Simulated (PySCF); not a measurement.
A GIAO shielding run with PySCF 2.14.0 with density-fitted response routines (density fitting, non-relativistic, gas phase) on SMILES O=C([C@@H](C)C(Cl)(Cl)Cl)C[SiH3], C$_{5}$H$_{9}$Cl$_{3}$OSi:

```
$ OMP_NUM_THREADS=1 python probes_run.py task.json out

{"job": {"kind": "nmr", "xc": "PBE0", "basis": "pcSseg-1"}, "charge": 0, "multiplicity": 1}
C     -1.239199    -0.931872     0.766127
C     -1.011292     0.140634    -0.300928
C      0.390598     0.748045    -0.102499
O      0.588085     1.648327     0.673416
C      1.480687     0.103266    -0.873280
Si     2.602941    -0.906655     0.319197
C     -2.083555     1.222974    -0.248250
Cl    -2.261306     1.948603     1.350196
Cl    -1.688535     2.506915    -1.422413
Cl    -3.660246     0.531520    -0.722526
H     -0.539178    -1.749419     0.618815
H     -1.088918    -0.514355     1.758256
H     -2.252420    -1.320097     0.696132
H     -1.075735    -0.313079    -1.294356
H      2.112150     0.887028    -1.289186
H      1.109063    -0.516625    -1.684424
H      1.898310    -2.138669     0.685477
H      2.895236    -0.099430     1.495274
H      3.813512    -1.237863    -0.432491
```

Hardware: 1 thread of an Intel Xeon, shared host. The job also computes population analyses, field gradients.

Task: How large is the calculation?

Result: 112 electrons, 243 basis functions and 1354 auxiliary functions.

Task: How long does it take, and how much memory does it need?

Result: 3.6 min of wall time, with 15 SCF cycles and 5 response iterations; peak memory 1.1 GiB. Times on a shared host scatter by some tens of per cent.
